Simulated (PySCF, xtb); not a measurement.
Al2(mu-OMe)2(F)4 (C2H6Al2F4O2), SMILES [F][Al]([F])[O]C.[Al]([O]C)([F])[F] (of the two monomers; the molecule is their bridged dimer), neutral, multiplicity 1. Other conformers were not sampled.

Harmonic wavenumbers (cm⁻¹) from xtb 6.7.1 with GFN2-xTB at its own minimum, in rising order: 41, 53, 57, 68, 81, 94, 103, 121, 149, 161, 175, 199, 258, 293, 294, 312, 446, 454, 495, 537, 730, 760, 866, 882, 1059, 1092, 1132, 1135, 1140, 1140, 1407, 1407, 1456, 1456, 1462, 1462, 2983, 2984, 2986, 2986, 2989, 2989.

What does PBE-D3(BJ)/def2-SVP (PySCF 2.14.0) give at its own minimum? (Estimate from the structure and the level; the computed values follow.)

54, 60, 65, 90, 92, 95, 123, 156, 169, 188, 193, 239, 250, 326, 338, 354, 487, 544, 568, 605, 796, 813, 914, 924, 1063, 1114, 1137, 1139, 1165, 1166, 1414, 1417, 1422, 1423, 1428, 1429, 2974, 2975, 3081, 3082, 3082, 3082. Paired by order, the mean absolute difference is 35 cm⁻¹ and the zero-point energies are 58.5 and 60.1 kcal/mol.
